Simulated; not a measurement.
Input (CCSD(T)/aug-cc-pVDZ):

Input:
```yaml
crystal:
  periodic: [false, false, false]
  atoms:
    - {symbol: Se, position_ang: [-0.00000000, -0.00000000, -0.04223725]}
    - {symbol: H, position_ang: [0.00000000, 0.00000000, 1.43606650]}
basis:
  gaussian:
    orbitals: aug-cc-pVDZ
total_charge: -1
magnetization: {spin_polarized: false}
correlation: {method: ccsd_t, electrons: outside_noble_gas}
output: {forces: true}
```

Output:

```
Functional definition: HF
integrals: 0.01 GiB planned
494 factors; integrals over basis functions are off by at most 1.3e-3 eV
mean field: 0.10 GiB planned
mean field evaluation 1: about -65318.4804 eV, gradient 1.1e1 eV
mean field evaluation 2: about -65318.4842 eV, gradient 1.1e1 eV
mean field evaluation 4: about -65318.9411 eV, gradient 8.6e-1 eV
mean field evaluation 8: about -65318.9477 eV, gradient 5.8e-4 eV
mean field evaluation 16: about -65318.9473 eV, gradient 2.0e-1 eV
mean field -65318.94768527 eV, -2400.4270526606 hartree, gradient 3.5e-6 eV, S^2 0.000000; 0 other end points of the search recorded, 0 dependent functions left out
14 core orbitals not correlated
reference -65318.94768527 eV, -2400.4270526606 hartree; 4, 4 occupied and 27, 27 virtual orbitals, 494 factors
densities: 0.07 GiB planned
second order -3.75044586 eV of doubles, -0.00000000 eV of singles
coupled cluster: 0.06 GiB planned
cycle   1  -4.08433914 eV  change   -3.3e-1 eV  update   4.9e-2
cycle   2  -4.19154181 eV  change   -1.1e-1 eV  update   1.6e-2
cycle   3  -4.20550348 eV  change   -1.4e-2 eV  update   5.4e-3
cycle   4  -4.20440930 eV  change    1.1e-3 eV  update   1.4e-3
cycle   5  -4.20391935 eV  change    4.9e-4 eV  update   4.2e-4
cycle   6  -4.20385311 eV  change    6.6e-5 eV  update   1.2e-4
cycle   7  -4.20385961 eV  change   -6.5e-6 eV  update   3.4e-5
cycle   8  -4.20386382 eV  change   -4.2e-6 eV  update   9.0e-6
cycle   9  -4.20386155 eV  change    2.3e-6 eV  update   2.3e-6
perturbative correction -0.13326642 eV, -0.0048974506 hartree
the calculation of the forces begins
Total energy: -65323.28481324 eV, -2400.5864391738 hartree
Atom 0 at    -0.000000    -0.000000    -0.042237 Å, force     0.000000     0.000000    -0.169596 eV/Å
Atom 1 at     0.000000     0.000000     1.436066 Å, force     0.000000    -0.000000     0.169596 eV/Å
Dipole moment:    -0.000000     0.000000     0.027929 e Å
```
